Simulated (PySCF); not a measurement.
PySCF job for C₃H₇NOSi, SMILES [SiH2]1NCC=CO1, CAM-B3LYP/def2-TZVP. Coordinates come from a ωB97X-D3(BJ)/def2-SVP optimisation. This is a generated structure with no PubChem entry under its InChIKey; it may be hypothetical. One conformer was computed; it need not be the lowest.

```python
import numpy as np
from pyscf import gto, scf, dft, lo
from pyscf.data import radii
from pyscf.prop.polarizability import rks as pol

mol = gto.M(
    atom='''
    C     1.31292480   -0.96353357   -0.30561710
    C     1.55556707    0.24425234    0.22101549
    O     0.62420510    1.15988963    0.60560281
    Si   -0.96777476    0.94808056    0.08889983
    N    -1.13363881   -0.75448570   -0.06948880
    C    -0.03880667   -1.59547769   -0.53594555
    H     2.18358167   -1.56658318   -0.57869127
    H     2.58021075    0.59742972    0.38142362
    H    -1.10921997    1.73890130   -1.16916750
    H    -1.91308179    1.47580651    1.10625923
    H    -2.03236848   -1.21674872   -0.01432329
    H    -0.13604845   -1.85185027   -1.61169026
    H    -0.06050742   -2.55924678    0.00647402
    ''',
    basis='def2-TZVP',
    charge=0,
    spin=0,
    max_memory=1600,
    verbose=4,
)
mf = dft.RKS(mol, xc='cam-b3lyp').density_fit(auxbasis='def2-universal-jkfit')
mf.grids.level = 3
mf.conv_tol = 1e-10
mf.max_cycle = 100
mf.kernel()
mf.analyze()

# [left out here: the lines that compute and print the populations, bond orders and multipoles]
```

Program output:

```
PySCF version 2.14.0

[INPUT] verbose = 4
[INPUT] num. atoms = 13
[INPUT] num. electrons = 54
[INPUT] charge = 0
[INPUT] spin (= nelec alpha-beta = 2S) = 0
[INPUT] symmetry False subgroup None
[INPUT] Mole.unit = angstrom
[INPUT] Symbol           X                Y                Z      unit          X                Y                Z       unit  Magmom
[INPUT]  1 C      1.312924800000  -0.963533570000  -0.305617100000 AA    2.481068294149  -1.820814559124  -0.577532617984 Bohr   0.0
[INPUT]  2 C      1.555567070000   0.244252340000   0.221015490000 AA    2.939595730692   0.461570027884   0.417658745387 Bohr   0.0
[INPUT]  3 O      0.624205100000   1.159889630000   0.605602810000 AA    1.179576684557   2.191873735423   1.144423451167 Bohr   0.0
[INPUT]  4 Si    -0.967774760000   0.948080560000   0.088899830000 AA   -1.828829246667   1.791612602424   0.167996331220 Bohr   0.0
[INPUT]  5 N     -1.133638810000  -0.754485700000  -0.069488800000 AA   -2.142266875078  -1.425771337901  -0.131314800725 Bohr   0.0
[INPUT]  6 C     -0.038806670000  -1.595477690000  -0.535945550000 AA   -0.073333978106  -3.015015871954  -1.012790307179 Bohr   0.0
[INPUT]  7 H      2.183581670000  -1.566583180000  -0.578691270000 AA    4.126371326920  -2.960413161550  -1.093568010977 Bohr   0.0
[INPUT]  8 H      2.580210750000   0.597429720000   0.381423620000 AA    4.875891661159   1.128978549476   0.720786179240 Bohr   0.0
[INPUT]  9 H     -1.109219970000   1.738901300000  -1.169167500000 AA   -2.096121955198   3.286047214650  -2.209406368742 Bohr   0.0
[INPUT] 10 H     -1.913081790000   1.475806510000   1.106259230000 AA   -3.615200636993   2.788870116750   2.090526967472 Bohr   0.0
[INPUT] 11 H     -2.032368480000  -1.216748720000  -0.014323290000 AA   -3.840619811399  -2.299321843215  -0.027067095303 Bohr   0.0
[INPUT] 12 H     -0.136048450000  -1.851850270000  -1.611690260000 AA   -0.257094310172  -3.499489834002  -3.045653189029 Bohr   0.0
[INPUT] 13 H     -0.060507420000  -2.559246780000   0.006474020000 AA   -0.114342452304  -4.836275499375   0.012234124725 Bohr   0.0

nuclear repulsion = 304.449432649298
number of shells = 96
number of NR pGTOs = 349
number of NR cGTOs = 234
basis = def2-TZVP
ecp = {}


******** <class 'pyscf.df.df_jk.DFRKS'> ********
method = DFRKS
initial guess = minao
damping factor = 0
level_shift factor = 0
DIIS = <class 'pyscf.scf.diis.CDIIS'>
diis_start_cycle = 1
diis_space = 8
diis_damp = 0
SCF conv_tol = 1e-10
SCF conv_tol_grad = None
SCF max_cycles = 100
direct_scf = False
XC library pyscf.dft.libxc version 7.1.2
    S. Lehtola, C. Steigemann, M. J. T. Oliveira, and M. A. L. Marques,  SoftwareX 7, 1–5 (2018)
XC functionals = cam-b3lyp
    T. Yanai, D. P. Tew, and N. C. Handy,  Chem. Phys. Lett. 393, 51 (2004)
radial grids:
    Treutler-Ahlrichs [JCP 102, 346 (1995); DOI:10.1063/1.469408] (M4) radial grids

becke partition: Becke, JCP 88, 2547 (1988); DOI:10.1063/1.454033
pruning grids: <function nwchem_prune>
grids dens level: 3
symmetrized grids: False
atomic radii adjust function: <function treutler_atomic_radii_adjust>
small_rho_cutoff = 0
Set gradient conv threshold to 1e-05
Initial guess from minao.
tot grids = 158176
******** <class 'pyscf.df.df.DF'> ********
auxbasis = def2-universal-jkfit
Create RSH-DF object <pyscf.df.df.DF object> for omega=0.33
******** <class 'pyscf.df.df.DF'> ********
auxbasis = auxmol.basis = def2-universal-jkfit
init E= -538.845036597536
  HOMO = -0.258817750043547  LUMO = -0.0154769210383065  gap/eV = 6.62164
cycle= 1 E= -537.937391088054  delta_E= 0.908  |g|= 0.721  |ddm|= 2.75
  HOMO = -0.210445338683157  LUMO = 0.0602759845808467  gap/eV = 7.36670
cycle= 2 E= -537.887745964596  delta_E= 0.0496  |g|= 0.923  |ddm|= 1.05
  HOMO = -0.28130941975235  LUMO = 0.0496212521473435  gap/eV = 9.00508
cycle= 3 E= -538.03182954876  delta_E= -0.144  |g|= 0.0966  |ddm|= 0.661
  HOMO = -0.287193903004031  LUMO = 0.052262835006975  gap/eV = 9.23709
cycle= 4 E= -538.033144666214  delta_E= -0.00132  |g|= 0.0521  |ddm|= 0.0859
  HOMO = -0.285004440999977  LUMO = 0.0526529079286277  gap/eV = 9.18812
cycle= 5 E= -538.033728836559  delta_E= -0.000584  |g|= 0.01  |ddm|= 0.0389
  HOMO = -0.284754509635628  LUMO = 0.0523335933266444  gap/eV = 9.17263
cycle= 6 E= -538.033750041566  delta_E= -2.12e-05  |g|= 0.00263  |ddm|= 0.00882
  HOMO = -0.284993575593941  LUMO = 0.0523802417324109  gap/eV = 9.18041
cycle= 7 E= -538.033751669618  delta_E= -1.63e-06  |g|= 0.000513  |ddm|= 0.00251
  HOMO = -0.284946821709325  LUMO = 0.0523941931602752  gap/eV = 9.17952
cycle= 8 E= -538.033751748063  delta_E= -7.84e-08  |g|= 0.000141  |ddm|= 0.000752
  HOMO = -0.284955029014341  LUMO = 0.0523873105325852  gap/eV = 9.17955
cycle= 9 E= -538.033751754123  delta_E= -6.06e-09  |g|= 3.48e-05  |ddm|= 0.000235
  HOMO = -0.284956454661543  LUMO = 0.0523900262014277  gap/eV = 9.17967
cycle= 10 E= -538.03375175464  delta_E= -5.18e-10  |g|= 9e-06  |ddm|= 8.73e-05
[...]
pop of  2 O 3dyz          0.00255
pop of  2 O 3dz^2         0.00206
pop of  2 O 3dxz          0.00178
pop of  2 O 3dx2-y2       0.00197
pop of  2 O 4dxy          0.00017
pop of  2 O 4dyz          0.00023
pop of  2 O 4dz^2         0.00022
pop of  2 O 4dxz          0.00026
pop of  2 O 4dx2-y2       0.00033
pop of  2 O 4f-3          0.00020
pop of  2 O 4f-2          0.00009
pop of  2 O 4f-1          0.00007
pop of  2 O 4f+0          0.00018
pop of  2 O 4f+1          0.00013
pop of  2 O 4f+2          0.00011
pop of  2 O 4f+3          0.00029
pop of  3 Si 1s           1.99999
pop of  3 Si 2s           1.99964
pop of  3 Si 3s           0.95941
pop of  3 Si 4s           0.00508
pop of  3 Si 5s           0.00036
pop of  3 Si 2px          1.99984
pop of  3 Si 2py          1.99985
pop of  3 Si 2pz          1.99985
pop of  3 Si 3px          0.52164
pop of  3 Si 3py          0.60443
pop of  3 Si 3pz          0.80694
pop of  3 Si 4px          0.01001
pop of  3 Si 4py          0.01037
pop of  3 Si 4pz          0.01161
pop of  3 Si 5px          0.00164
pop of  3 Si 5py          0.00166
pop of  3 Si 5pz          0.00103
pop of  3 Si 6px          0.00015
pop of  3 Si 6py          0.00019
pop of  3 Si 6pz          0.00009
pop of  3 Si 3dxy         0.00766
pop of  3 Si 3dyz         0.02105
pop of  3 Si 3dz^2        0.00967
pop of  3 Si 3dxz         0.01272
pop of  3 Si 3dx2-y2      0.00981
pop of  3 Si 4dxy         0.00223
pop of  3 Si 4dyz         0.00245
pop of  3 Si 4dz^2        0.00116
pop of  3 Si 4dxz         0.00226
pop of  3 Si 4dx2-y2      0.00310
pop of  3 Si 4f-3         0.00064
pop of  3 Si 4f-2         0.00020
pop of  3 Si 4f-1         0.00092
pop of  3 Si 4f+0         0.00048
pop of  3 Si 4f+1         0.00054
pop of  3 Si 4f+2         0.00081
pop of  3 Si 4f+3         0.00036
pop of  4 N 1s            1.99992
pop of  4 N 2s            1.28128
pop of  4 N 3s            0.00183
pop of  4 N 4s            0.00152
pop of  4 N 5s            0.00012
pop of  4 N 2px           1.21305
pop of  4 N 2py           1.32985
pop of  4 N 2pz           1.74433
pop of  4 N 3px           0.00216
pop of  4 N 3py           0.00213
pop of  4 N 3pz           0.02253
pop of  4 N 4px           0.00037
pop of  4 N 4py           0.00131
pop of  4 N 4pz           0.00043
pop of  4 N 3dxy          0.00070
pop of  4 N 3dyz          0.00067
pop of  4 N 3dz^2         0.00223
pop of  4 N 3dxz          0.00054
pop of  4 N 3dx2-y2       0.00163
pop of  4 N 4dxy          0.00034
pop of  4 N 4dyz          0.00025
pop of  4 N 4dz^2         0.00030
pop of  4 N 4dxz          0.00010
pop of  4 N 4dx2-y2       0.00024
pop of  4 N 4f-3          0.00065
pop of  4 N 4f-2          0.00011
pop of  4 N 4f-1          0.00041
pop of  4 N 4f+0          0.00040
pop of  4 N 4f+1          0.00036
pop of  4 N 4f+2          0.00008
pop of  4 N 4f+3          0.00006
pop of  5 C 1s            1.99989
pop of  5 C 2s            0.98696
pop of  5 C 3s            0.00227
pop of  5 C 4s            0.00055
pop of  5 C 5s            0.00004
pop of  5 C 2px           0.93469
pop of  5 C 2py           1.03769
pop of  5 C 2pz           1.09775
pop of  5 C 3px           0.00365
pop of  5 C 3py           0.00272
pop of  5 C 3pz           0.00371
pop of  5 C 4px           0.00050
pop of  5 C 4py           0.00046
pop of  5 C 4pz           0.00021
pop of  5 C 3dxy          0.00175
pop of  5 C 3dyz          0.00181
pop of  5 C 3dz^2         0.00240
pop of  5 C 3dxz          0.00213
pop of  5 C 3dx2-y2       0.00081
pop of  5 C 4dxy          0.00020
pop of  5 C 4dyz          0.00010
pop of  5 C 4dz^2         0.00014
pop of  5 C 4dxz          0.00013
pop of  5 C 4dx2-y2       0.00040
pop of  5 C 4f-3          0.00057
pop of  5 C 4f-2          0.00004
pop of  5 C 4f-1          0.00028
pop of  5 C 4f+0          0.00081
pop of  5 C 4f+1          0.00007
pop of  5 C 4f+2          0.00013
pop of  5 C 4f+3          0.00007
pop of  6 H 1s            0.87093
pop of  6 H 2s            0.00436
pop of  6 H 3s            0.00238
pop of  6 H 2px           0.00054
pop of  6 H 2py           0.00030
pop of  6 H 2pz           0.00030
pop of  7 H 1s            0.86837
pop of  7 H 2s            0.00558
pop of  7 H 3s            0.00288
pop of  7 H 2px           0.00082
pop of  7 H 2py           0.00034
pop of  7 H 2pz           0.00020
pop of  8 H 1s            1.13979
pop of  8 H 2s            0.00342
pop of  8 H 3s            0.00210
pop of  8 H 2px           0.00023
pop of  8 H 2py           0.00151
pop of  8 H 2pz           0.00411
pop of  9 H 1s            1.11096
pop of  9 H 2s            0.00309
pop of  9 H 3s            0.00098
pop of  9 H 2px           0.00198
pop of  9 H 2py           0.00068
pop of  9 H 2pz           0.00239
pop of  10 H 1s           0.75649
pop of  10 H 2s           0.00460
pop of  10 H 3s           0.00373
pop of  10 H 2px          0.00058
pop of  10 H 2py          0.00029
pop of  10 H 2pz          0.00156
pop of  11 H 1s           0.89512
pop of  11 H 2s           0.00362
pop of  11 H 3s           0.00255
pop of  11 H 2px          0.00030
pop of  11 H 2py          0.00008
pop of  11 H 2pz          0.00084
pop of  12 H 1s           0.88088
pop of  12 H 2s           0.00382
pop of  12 H 3s           0.00250
pop of  12 H 2px          0.00025
pop of  12 H 2py          0.00061
pop of  12 H 2pz          0.00024
 [note: PySCF takes these on meta-Lowdin orbitals]
 ** Mulliken atomic charges  **
charge of    0C =     -0.21473
charge of    1C =      0.08644
charge of    2O =     -0.58274
charge of    3Si =      0.99017
charge of    4N =     -0.60991
charge of    5C =     -0.08295
charge of    6H =      0.12120
charge of    7H =      0.12181
charge of    8H =     -0.15116
charge of    9H =     -0.12009
charge of   10H =      0.23276
charge of   11H =      0.09750
charge of   12H =      0.11170
Dipole moment(X, Y, Z, Debye): -0.84816, -1.60294, -0.65006
Mulliken charges [-0.2267  0.0186 -0.3555  0.5189 -0.449  -0.0454  0.1212  0.1222 -0.0747
 -0.0545  0.2099  0.1066  0.1085] spin [0. 0. 0. 0. 0. 0. 0. 0. 0. 0. 0. 0. 0.]
lowdin charges [-0.2225 -0.2825  0.1151  0.1658 -0.0966 -0.3011  0.1487  0.1367 -0.0527
 -0.0433  0.1695  0.128   0.1349] spin [0. 0. 0. 0. 0. 0. 0. 0. 0. 0. 0. 0. 0.]
meta_lowdin charges [-0.2147  0.0864 -0.5827  0.9902 -0.6099 -0.0829  0.1212  0.1218 -0.1512
 -0.1201  0.2328  0.0975  0.1117] spin [0. 0. 0. 0. 0. 0. 0. 0. 0. 0. 0. 0. 0.]
IAO charges [-0.2468  0.0617 -0.615   1.1573 -0.7138 -0.1305  0.1511  0.1519 -0.1891
 -0.1544  0.2651  0.123   0.1394] spin [0. 0. 0. 0. 0. 0. 0. 0. 0. 0. 0. 0. 0.]
bond order C1-C2: Mayer 1.847, Wiberg (Lowdin) 2.044
bond order C1-O3: Mayer 0.035, Wiberg (Lowdin) 0.184
bond order C2-O3: Mayer 1.086, Wiberg (Lowdin) 1.622
bond order C2-Si4: Mayer 0.052, Wiberg (Lowdin) 0.206
bond order O3-Si4: Mayer 1.038, Wiberg (Lowdin) 1.391
bond order C1-N5: Mayer -0.018, Wiberg (Lowdin) 0.114
bond order Si4-N5: Mayer 1.145, Wiberg (Lowdin) 1.432
bond order C1-C6: Mayer 0.976, Wiberg (Lowdin) 1.231
bond order C2-C6: Mayer 0.003, Wiberg (Lowdin) 0.207
bond order Si4-C6: Mayer 0.037, Wiberg (Lowdin) 0.180
bond order N5-C6: Mayer 0.965, Wiberg (Lowdin) 1.347
bond order C1-H7: Mayer 0.952, Wiberg (Lowdin) 0.824
bond order C2-H7: Mayer 0.015, Wiberg (Lowdin) 0.124
bond order C1-H8: Mayer -0.027, Wiberg (Lowdin) 0.113
bond order C2-H8: Mayer 0.982, Wiberg (Lowdin) 0.855
bond order Si4-H9: Mayer 0.936, Wiberg (Lowdin) 0.935
bond order Si4-H10: Mayer 0.955, Wiberg (Lowdin) 0.940
bond order N5-H11: Mayer 0.923, Wiberg (Lowdin) 0.900
bond order C6-H12: Mayer 0.974, Wiberg (Lowdin) 0.861
bond order C6-H13: Mayer 0.965, Wiberg (Lowdin) 0.855
dipole / D [-0.8482 -1.6029 -0.6501] traceless quadrupole (Buckingham) / D A [[ 5.8484  1.0778 -0.4154]
 [ 1.0778 -0.1581  1.158 ]
 [-0.4154  1.158  -5.6903]]
ESP charges [-0.2714 -0.0348 -0.2951  0.5493 -0.5938  0.2474  0.1127  0.1454 -0.1033
 -0.0849  0.297   0.0076  0.0239]
Isotropic polarizability 66.0339134017
Polarizability anisotropy 18.1403843689
 [note: PySCF forms this from the diagonal elements only, so it depends on the axes; with the off-diagonal ones (xy -3.89, xz -1.08, yz 7.16 bohr^3) the rotation-invariant anisotropy is larger]
```

Self-consistency was reached.

Cost: around 2.1 core-minutes (rough).
